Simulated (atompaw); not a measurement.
Building the PAW (atompaw) potential for chlorine (LDA (PW92), scalar-relativistic).

atompaw 4.2.0.5 was run on this input:

```
Cl 17
LDA-PW scalarrelativistic loggrid 1500 logderivrange -4 5 226
3 3 0 0 0 0
3 1 4.5
0 0 0
c
c
v
c
v
1
1.60 1.40 1.20 1.00
y
1.9
n
y
-0.7
n
custom rrkj gramschmidtortho besselshape
2 0 troulliermartins
1.60
1.60
1.60
1.60
PWSCFOUT
UPFDX 0.0125d0 UPFXMIN -7.d0 UPFZMESH 17.d0
END
```

Command:

```bash
atompaw < Cl.input > Cl.log
```

Resulting log (summary file):

```
Completed calculations for Cl (AE)

 Exchange-correlation type: LDA, Perdew-Wang correlation

 Radial integration grid is logarithmic
 r0 =   4.7245608E-04 h =   8.0317534E-03   n =      1500 rmax =   8.0000000E+01

 Scalar relativistic calculation

 AEatom converged in  23 iterations
   nz     =  17.00
   delta  =       2.599791001861E-16

 All Electron Orbital energies:
  n  l      occupancy      energy
  1  0      2.0000000E+00 -2.0198418E+02
  2  0      2.0000000E+00 -1.8949111E+01
  3  0      2.0000000E+00 -1.9236761E+00
  2  1      6.0000000E+00 -1.4533103E+01
  3  1      4.5000000E+00 -1.0218367E+00

 Total energy
   Total                    :     -919.82031748949441

 ---
 Completed calculations for Cl (SC)

 Exchange-correlation type: LDA, Perdew-Wang correlation

 Radial integration grid is logarithmic
 r0 =   4.7245608E-04 h =   8.0317534E-03   n =      1500 rmax =   8.0000000E+01

 Scalar relativistic calculation

 SCatom converged in   3 iterations
   nz     =  17.00
   delta  =       7.835387968784E-17

 Valence Electron Orbital energies:
  n  l      occupancy      energy
   3  0      2.0000000E+00 -1.9236761E+00
   3  1      4.5000000E+00 -1.0218367E+00

 Total energy
   Total                    :     -919.82031748660711
   Valence                  :      -76.06523716569529

 PAW parameters:
       lmax =            1
         rc =    1.6004318287361394
        irc =         1013
   rc_shape =    1.4073731453271225
    rc_vloc =    1.2081210351370388
    rc_core =    1.0042656855377681
   Vloc: Norm-conserving Troullier-Martins with l= 2;e=   0.0000E+00
   Projector type: RRKJ pseudization + Gram-Schmidt ortho.
   Bessel compensation charge shape zeroed at   1.4074E+00

 Number of basis functions     4
 No.   n  nodes  l      Energy         Cp coeff         Occ
  1    3    2    0   -0.1923676E+01  0.1000000E+01  0.2000000E+01
  2  999    3    0    0.1900000E+01  0.1792646E-01  0.0000000E+00
  3    3    1    1   -0.1021837E+01  0.1000000E+01  0.4500000E+01
  4  999    2    1   -0.7000000E+00  0.3451046E-03  0.0000000E+00

 Eigenvalues of overlap operator (in the basis of projectors):
    1        8.80518281E-04
    2        2.64807747E-01
    3        8.59013422E-01
    4        5.54251173E+00

 Orbital leakage outside PAW augmentation regions
   orb  is_core?  %out_of_sphere
   1 0    T           0.00
   2 0    T           0.01
   3 0    F          38.71
   2 1    T           0.02
   3 1    F          53.08

 Summary of PAW energies
   Total valence energy     :    -76.06529234412962
   Smooth energy            :     28.11706439521824
   One center               :   -104.18235673934785
   Smooth kinetic           :     12.21398118481313
   Vloc energy              :     -4.85515396854735
   Smooth exch-corr         :     -8.44005526737301
   One-center xc            :    -44.63927405919845
```

The run took about 0.58 s on one core of a shared server CPU.
